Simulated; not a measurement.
**Energy profile**

The step: CH₁₂Si₄ ([CH3][Si]([SiH3])([SiH3])[SiH3]) + H₂O + H₂O → CH₁₀Si₃ ([CH3][SiH]([SiH3])[SiH3]) + SiH₄O ([OH][SiH3]) + H₂O; bonds formed: Si1–H8, Si2–O9; bonds broken: Si1–Si2, H8–O9 (atoms numbered as in the saddle structure below).

Si1  (-0.428, -0.160, -0.558)
Si2  (-0.256, 0.144, 2.004)
Si3  (1.170, -1.873, -0.620)
Si4  (-2.604, -1.024, -0.581)
C5  (-0.150, 1.050, -1.985)
H6  (2.183, 1.597, 0.660)
O7  (2.642, 1.067, -0.005)
H8  (-0.065, 1.193, 0.594)
O9  (0.416, 1.919, 1.536)
H10  (1.003, -0.166, 2.722)
H11  (-0.793, -1.252, 1.750)
H12  (-1.367, 0.726, 2.804)
H13  (0.525, -3.182, -0.920)
H14  (1.883, -2.005, 0.677)
H15  (2.159, -1.587, -1.694)
H16  (-3.109, -1.066, -1.983)
H17  (-3.535, -0.171, 0.210)
H18  (-2.644, -2.403, -0.027)
H19  (0.867, 1.444, -1.935)
H20  (-0.277, 0.535, -2.940)
H21  (-0.858, 1.881, -1.952)
H22  (3.403, 0.691, 0.442)
H23  (-0.165, 2.644, 1.800)
(Å)

Electronic energies by CCSD(T) at an estimated basis limit (MP2 extrapolated from triple and quadruple zeta, plus CCSD(T) − MP2 in triple zeta), on PBE0-D4/def2-TZVP structures; CH₁₆O₂Si₄, singlet; no counterpoise correction. Program: an electronic-structure code. Basis: def2-TZVPP and def2-QZVPP. Cores are frozen in the correlated methods. Extrapolation: Hartree–Fock as exp(−7.88 √X), correlation as X^−2.97.

Question: Give the profile in eV, counted from the separated reactants. (An estimate is asked for; the value comes from the calculation.)

Answer: Computed:
```
                                                                                                                                                                                                                                 point      eV
                 separated: CH₁₂Si₄ (linked as [CH3][Si]([SiH3])([SiH3])[SiH3]; Si1, Si2, Si3, Si4, C5, H10, H11, H12, H13, H14, H15, H16, H17, H18, H19, H20, H21; singlet) + H₂O (H6, O7, H22; singlet) + H₂O (H8, O9, H23; singlet)   0.000
                                                                                                                                                                                                                       start structure  -0.406
                                                                                                                                                                                                                                saddle   1.699
                                                                                                                                                                                                                         end structure  -1.118
separated: CH₁₀Si₃ (linked as [CH3][SiH]([SiH3])[SiH3]; Si1, Si3, Si4, C5, H8, H13, H14, H15, H16, H17, H18, H19, H20, H21; singlet) + SiH₄O (linked as [OH][SiH3]; Si2, O9, H10, H11, H12, H23; singlet) + H₂O (H6, O7, H22; singlet)  -0.714
```

No T1 diagnostic of these runs exceeds 0.014.

For scale, one of the runs: CCSD(T)/def2-TZVPP, 485 basis functions, launched by `dft run in.yaml --threads 4 --pin off --events-out ev --progress --plain --max-ram 66560MiB --backend cuda --devices 0, --max-vram 37GiB`. Hardware: 4 CPU threads of an AMD EPYC 7R13 and a share of one NVIDIA H100, shared host. Wall time 7.5 min; peak host memory 2.2 GiB.
